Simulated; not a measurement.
Stepwise reaction of `C=CC[SiH](F)F` with hydrogen, as a gas-phase model of exchange steps in deposition or etching. ΔE in kJ/mol; ΔG adds harmonic PBE0-D4 terms to CCSD(T)/CBS, at 1 bar.

Isolated molecules relaxed with PBE0-D4/def2-TZVP; ΔE leaves out vibrations. CBS: MP2 limit from def2 TZ/QZ plus the TZ coupled-cluster correction, frozen cores. This one scheme is used for every species. DFT in def2-TZVPP. B3LYP here is the variant with VWN-RPA as its local correlation; programs differ in this. Each species was taken in one conformer, which may not be the lowest.

| step | reaction | PBE-D4 | B3LYP-D4 | ωB97M-V | CCSD(T)/CBS | ΔG(600 K) |
| --- | --- | --- | --- | --- | --- | --- |
| 1 | `C=CC[SiH](F)F` + H₂ → `C=CC[SiH2]F` + H–F | 131.0 | 139.5 | 140.0 | 136.0 | 132.1 |

Question: Give the row of step 2, `C=CC[SiH2]F` + H₂ → `C=CC[SiH3]` + H–F. (Estimate.)

Answer: The calculation gave: 
```csv
step,reaction,PBE-D4,B3LYP-D4,ωB97M-V,CCSD(T)/CBS,ΔG(600 K)
2,`C=CC[SiH2]F` + H₂ → `C=CC[SiH3]` + H–F,109.7,118.8,119.4,116.0,113.0
```

Question: By hand: ΔE of the 2 steps together at CCSD(T)/CBS.

Answer: (136.0) + (116.0) = 252.0 kJ/mol, or 126.0 kJ/mol a step.

In ΔE each step is lower than the one before. All are uphill at CCSD(T)/CBS. ΔG lies between 113.0 and 132.1 kJ/mol a step. PBE-D4 differs from CCSD(T)/CBS by -6.3 to -5.0 kJ/mol a step. Isolated molecules leave out the surface, adducts and barriers. Largest T1 diagnostic: 0.011.

Wall-clock times of runs on species here (2 to 12 atoms): CCSD(T)/def2-TZVPP single point (5 runs), 0.1 s to 9.8 min each on 2 to 4 threads, plus one NVIDIA H100 GPU for one of the runs; PBE0-D4/def2-TZVP vibrational analysis (5 runs), 0.15 s to 5.9 min each on 2 to 4 threads, plus one NVIDIA H100 GPU for one of the runs. They ran on AMD EPYC 7R13 or Arm Neoverse N1 (where recorded). Some hosts and some GPUs were shared, and the program was a development build.
